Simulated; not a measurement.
Ideal-gas functions of BFGaGeH5 (`[BH2][GeH]([F])[GaH2]`) at 400 K and 1 bar, from a frequency run at PBE0-D4/def2-TZVP.

Molar mass 177.18 g/mol, point group C1 (symmetry number 1), electronic degeneracy 1, moments of inertia 101.341, 345.036, 408.386 u Å². Harmonic wavenumbers (cm⁻¹, unscaled): 79, 95, 117, 168, 229, 256, 387, 455, 565, 580, 637, 663, 731, 733, 904, 1149, 1958, 1980, 2092, 2595, 2697.

Use S(trans) = R[1.5 ln M + 2.5 ln T − 1.1517]; rotational temperatures θ = 24.2544 K / I; S(rot) = R[ln(√π/σ · √(T³/θAθBθC)) + 1.5]; for each mode x = 1.438777 ν̃/T, S = R[x/(eˣ − 1) − ln(1 − e⁻ˣ)] and H = RT x/(eˣ − 1); 1 cm⁻¹ = 0.0119627 kJ/mol; R = 8.31446 J/(mol·K).

Q: By hand: the entropy, in J/(mol·K).

A: Translation 179.5. Rotation: θ = 0.2393, 0.0703, 0.0594 K, giving 120.7. Vibration, mode by mode: 18.80, 17.28, 15.57, 12.63, 10.16, 9.29, 6.20, 5.09, 3.72, 3.56, 3.03, 2.82, 2.32, 2.31, 1.42, 0.69, 0.06, 0.05, 0.04, 0.01, 0.01, in all 115.1. Electronic 0.0. Sum 415.3 J/(mol·K).

Q: By hand: H − E and G − E in kJ/mol, counted from the electronic energy.

A: Zero-point energy ½ × 19070 × 0.0119627 = 114.1; thermal vibration 23.5; translation, rotation and pV give 4 RT = 13.3. H − E = 150.9 kJ/mol, and G − E = 150.9 − 400 × 415.3/1000 = -15.2 kJ/mol.

Vibration gives 28 % of the entropy, 51.7 J/(mol·K) of it from the modes under 150 cm⁻¹: soft modes count most, and the harmonic formula is weakest for them. The sum counts one conformer and one mirror image; others add a mixing term.

Wall times of runs on this molecule (9 atoms): PBE0-D4/def2-TZVP relaxation, 24 s; PBE0-D4/def2-TZVP vibrational analysis, 43 s. They ran on 4 threads of AMD EPYC 9R05. The hosts were shared, and the program was a development build.
